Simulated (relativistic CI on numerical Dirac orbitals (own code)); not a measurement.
## The 77-electron sequence from Au²⁺ to Pa¹⁴⁺

Method of calculation: Dirac-Coulomb-Breit CI, KLI orbitals optimised for each configuration, QED by a radiative potential, valence Slater integrals scaled by 0.9, P86 correlation energy added to each configuration (own radial code, finite nucleus).

Configuration list (outside the closed core [Kr] 4d10 4f14 5s2): 5p6 5d9, 5p6 5d7 6s2, 5p6 5d8 5f, 5p6 5d8 6s, 5p5 5d10, 5p6 5d8 6p, 5p6 5d7 6s 6p. Levels of other configurations are missing.

Energies above each ion's lowest level, in eV. Levels are followed by their leading LS label, which can pass from one level to another where the coupling changes.

```tsv
Ion	5p6 5d9 2D_5/2	5p6 5d9 2D_3/2	5p6 5d8 6s 4F_9/2	5p6 5d8 6s 4F_7/2	5p6 5d8 6s 4F_5/2
Au²⁺	0	1.4711	4.0604	4.78	5.3435
Hg³⁺	0	1.8407	8.0099	8.8197	10.17
Tl⁴⁺	0	2.2298	12.413	13.299	14.938
Pb⁵⁺	0	2.647	17.191	18.144	20.12
Bi⁶⁺	0	3.095	22.3	23.31	25.667
Po⁷⁺	0	3.5756	27.709	28.769	31.549
At⁸⁺	0	4.0905	33.393	37.788	37.741
Rn⁹⁺	0	4.6413	39.337	44.248	44.231
Fr¹⁰⁺	0	5.2293	45.52	50.988	50.998
Ra¹¹⁺	0	5.8563	51.931	57.999	58.032
Ac¹²⁺	0	6.5238	58.555	65.265	65.321
Th¹³⁺	0	7.2335	65.387	72.782	72.86
Pa¹⁴⁺	0	7.9869	72.403	80.531	80.628
```

The lowest level keeps the configuration 5p6 5d9 and J = 5/2 throughout.

Between Z = 88 and 91 the energy of 5p6 5d9 2D_3/2 follows a local power law Z^9.3. For orientation: electrostatic splittings inside a shell grow about linearly with the screened charge, excitations that change n as its square, and fine structure as its fourth power; written in Z itself the exponents are larger, since the screened charge grows faster in proportion.

The members near neutrality are the least accurate: they can be off by several eV, miss lower levels of configurations outside the list, or start from a wrong lowest level.

Timing: 13 timed runs behind this took 0.75 to 0.95 s of wall time each (median 0.78 s), on one thread (processor not recorded).
